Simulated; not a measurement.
Task: Spin polarisation of the 7p2 shell in neutral flerovium. Start: [Rn] 5f14 6d10 7s2 7p(up 1, down 1); electrons of 7p are moved from spin down to spin up, other shells keep equal spins. Method: non-relativistic Kohn-Sham, TPSS, spin-polarised, spherical densities, point nucleus; meta-GGA in the generalised Kohn-Sham scheme; computed with a radial shooting solver on a logarithmic mesh with Libxc functionals. Estimate the energy gained and the exchange splitting at a moment of 2 Bohr magnetons.

Result: At moment 2 the spin-polarisation energy is -0.617 eV and the 7p exchange splitting 1.198 eV, that is 0.599 eV per Bohr magneton; E = -I m^2/4 would give I = 0.617 eV.

Timing: of two timed runs behind this, the shorter took 0.36 s of wall time and the longer 0.37 s, on one thread (processor not recorded).
